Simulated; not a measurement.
Reactions of CH5GaOSi, SMILES `O=[C]([SiH3])[GaH2]`.

Computed with an electronic-structure code on PBE0-D4/def2-TZVP structures; ΔE is electronic, products minus reactants. CBS: MP2 limit from def2 TZ/QZ plus the TZ coupled-cluster correction, frozen cores. This one scheme is used for every species, atoms too. For atomizations the MP2-based limit and the directly extrapolated one differ by several kJ/mol either way, and by 10 to 25 for some Ge, Se and Sn compounds, so smaller differences from it don't rank the levels. Open shells (•) are unrestricted, without spin–orbit coupling. Spin–orbit coupling would lower the free atoms: a little for C, O, Si; clearly for Ga. Bonds to Ga are less sure, by a few kJ/mol each and by 10 to 20 or more in all where they break to atoms, as the def2 sets lack core-valence functions. Scalar relativity is left out up to krypton. One conformer a species, not always the lowest.

(1) Order these by ΔE at CCSD(T)/CBS, lowest first. (Best estimate.)
A. `O=[C]([SiH3])[GaH2]` + CH₃SH → `CS[SiH3]` + `O=[CH][GaH2]`
B. `O=[C]([SiH3])[GaH2]` + silanol → `O=C([SiH3])O[SiH3]` + `[GaH3]`
C. `O=[C]([SiH3])[GaH2]` + `B[SiH](O)F` → `B[Si](O)(F)[SiH3]` + `O=[CH][GaH2]`
D. `O=[C]([SiH3])[GaH2]` + `CC[SiH2]F` → `CC([SiH3])[SiH2]F` + `O=[CH][GaH2]`
E. `O=[C]([SiH3])[GaH2]` + H₂S → `O=[C](S)[GaH2]` + SiH₄
F. `O=[C]([SiH3])[GaH2]` → C• + Ga• + 5 H• + O• + Si•
G. `O=[C]([SiH3])[GaH2]` → `O=[CH][GaH2]` + `[SiH2]`

Largest T1 diagnostic: 0.018, for `O=[C]([SiH3])[GaH2]`.

## Answers

(1) A (-16.2 kcal/mol), B (-11.2 kcal/mol), E (-7.5 kcal/mol), D (-2.9 kcal/mol), C (-0.9 kcal/mol), G (+53.4 kcal/mol), F (+662.2 kcal/mol).

Wall-clock times of runs on species here (3 to 14 atoms): PBE0-D4/def2-TZVP relaxation (15 runs), 0.6 to 97 s each on 2 to 4 threads, plus one NVIDIA H100 GPU for one of the runs; PBE0-D4/def2-TZVP vibrational analysis (12 runs), 0.9 s to 1.7 min each on 2 to 4 threads, plus one NVIDIA H100 GPU for one of the runs. They ran on various AMD EPYC, Arm Neoverse and Intel Xeon processors (where recorded). Some hosts and some GPUs were shared with other jobs. The program was a development build.
